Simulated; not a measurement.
Worked example: the barrier

An elementary step of CH$_{5}$AlClN, singlet (CH₅AlClN ([CH3][Al]([NH2])[Cl]) → AlNHCl ([NH][Al][Cl]) + CH₄; bonds formed: C2–H4; bonds broken: Al1–C2, N3–H4). “Start” is the structure reached by relaxing down from the saddle towards the reactants; PBE0-D4/def2-TZVP structures. The saddle:

```xyz
9
angstrom
Al -0.8523 -0.0936 -0.7333
C 0.7217 0.6385 0.5464
N -0.5284 -1.6608 -0.2334
H 0.3806 -0.5865 0.4164
Cl -1.7414 1.5089 -1.7330
H 0.0879 1.3294 1.1095
H 1.2337 1.1717 -0.2602
H 1.5061 0.3130 1.2345
H -0.8078 -2.6208 -0.3470
```

Program: an electronic-structure code. Basis: def2-TZVPP and def2-QZVPP. Cores are frozen in the correlated methods.

Energies in eV:

| quantity | saddle | start |
| --- | --- | --- |
| Hartree–Fock, triple zeta (X = 3) | -21678.95627 | -21683.10624 |
| Hartree–Fock, quadruple zeta (X = 4) | -21679.63478 | -21683.78185 |
| MP2 correlation, X = 3 | -18.80642 | -17.93612 |
| MP2 correlation, X = 4 | -20.25439 | -19.37589 |
| CCSD(T) correlation, X = 3 | -20.58590 | -19.81415 |

**Question.** Work out the barrier at the basis limit: extrapolate Hartree–Fock as E(X) = E∞ + A exp(−7.88 √X) and the MP2 correlation as E(X) = E∞ + B X^−2.97 (the exponents that Neese and Valeev fitted for def2-TZVPP and QZVPP), then add CCSD(T) − MP2 in triple zeta.

**Answer.** Each step is linear, so take the differences first (saddle − start): Hartree–Fock 4.14997 (X = 3) and 4.14707 (X = 4); MP2 correlation -0.87030 and -0.87850; CCSD(T) correlation -0.77175.
Two points give E∞ = E(4) + w [E(4) − E(3)], with w = 1/(exp(7.88 (2 − √3)) − 1) = 0.1377 for Hartree–Fock and w = 1/((4/3)^2.97 − 1) = 0.7407 for the correlation.
Hartree–Fock: 4.14707 + 0.1377 × (-0.00290) = 4.1467 eV.
MP2 correlation: -0.87850 + 0.7407 × (-0.00820) = -0.8846 eV.
CCSD(T) − MP2: -0.77175 − (-0.87030) = 0.0985 eV.
Sum: 4.1467 + (-0.8846) + 0.0985 = 3.3606 eV, or 77.50 kcal/mol. Plain CCSD(T) in triple zeta gives 3.3782 eV, so the larger basis shifts the result by -0.0176 eV.

The T1 diagnostic stays at or below 0.020.

Labels in which every atom is bracketed show which atoms are joined, not bond orders.

For scale, one of the runs: CCSD(T)/def2-TZVPP, 216 basis functions, launched by `dft run in.yaml --threads 4 --pin off --events-out ev --progress --plain --max-ram 9574MiB`. The run took 45 s on 4 CPU threads of an Arm Neoverse V2 (shared host), with 3 GiB of host memory at its peak.
